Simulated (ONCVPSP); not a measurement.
## Which change was made? (Lr, ONCV)

- Element: Lr (Z = 103)
- Generator: ONCVPSP 4.0.1
- Type: optimised norm-conserving Vanderbilt (ONCV)
- Functional: PBE
- Relativity: scalar-relativistic
- Frozen core: [Xe] 4f14 5d10
- Valence charge: 25
- Reference configuration: 5f14 6s2 6p6 7s1.5 (charge +1.5)
- Partial waves: 6s+7s: rc 1.85 bohr, ncon 4, nbas 7, qcut 5.8 1/bohr, 2 projectors; 6p: rc 1.90 bohr, ncon 4, nbas 7, qcut 6.2 1/bohr, 2 projectors, debl 1.6 Ha; d scattering state at 0.12 Ha: rc 2.05 bohr, ncon 5, nbas 8, qcut 4.6 1/bohr, 2 projectors, debl 1.1 Ha; 5f: rc 1.00 bohr, ncon 3, nbas 7, qcut 12 1/bohr, 3 projectors, debl 1.2 Ha
- Local potential: polynomial inside 0.85 bohr (lpopt 5, dvloc0 1 Ha)
- Core correction: Teter function, fcfact 6, rcfact 1.05

In the d channel the program set the typed energies aside and used 0.050, 1.150 Ha.

Cutoffs, loose and tight: the cutoffs (Ha) at which the residual kinetic energy of the hardest occupied pseudo-wave falls to 1 and 0.1 mHa per electron. They do not see the model core or the augmentation charge, which bear on the density cutoff. Test errors are all-electron minus pseudo excitation energies from the reference, over the configurations 5f14 6s2 6p6 7s2 7p1; 5f14 6s2 6p6 7s2; 5f14 6s2 6p6 7s1; 5f14 6s1 6p6 7s2 7p1; variants that change the core or the reference have their own tests.

The base gives: outcome: generated, projector energies reset by the program; cutoff, loose: 105 Ha; cutoff, tight: 279 Ha; bound ghosts: s, p, d; GHOST(+) flags above zero: s, f; largest test error (meV): -152.

Problem. After one change the result is: outcome: generated, projector energies reset by the program; bound ghosts: s, p, f, d; GHOST(+) flags above zero: none; largest test error (meV): -227. Which change was it?
A. local potential polynomial inside 0.85 bohr (lpopt 5, dvloc0 8.5 Ha)
B. fully relativistic
C. s: qcut 4.2; p: qcut 4.5; d: qcut 3.3; f: qcut 8.6

Solution. C. The others give: fully relativistic → outcome: generated, projector energies reset by the program; cutoff, loose: 110 Ha; cutoff, tight: 283 Ha; bound ghosts: s, p3/2, d5/2, p1/2; GHOST(+) flags above zero: s, d3/2, f5/2; largest test error (meV): -48 | local potential polynomial inside 0.85 bohr (lpopt 5, dvloc0 8.5 Ha) → outcome: generated, projector energies reset by the program; cutoff, loose: 105 Ha; cutoff, tight: 279 Ha; bound ghosts: s, p, f; GHOST(+) flags above zero: d; largest test error (meV): -152.

Cost: 4 timed runs behind this took 7.5 to 11 s of wall time each, on one thread (processor not recorded).
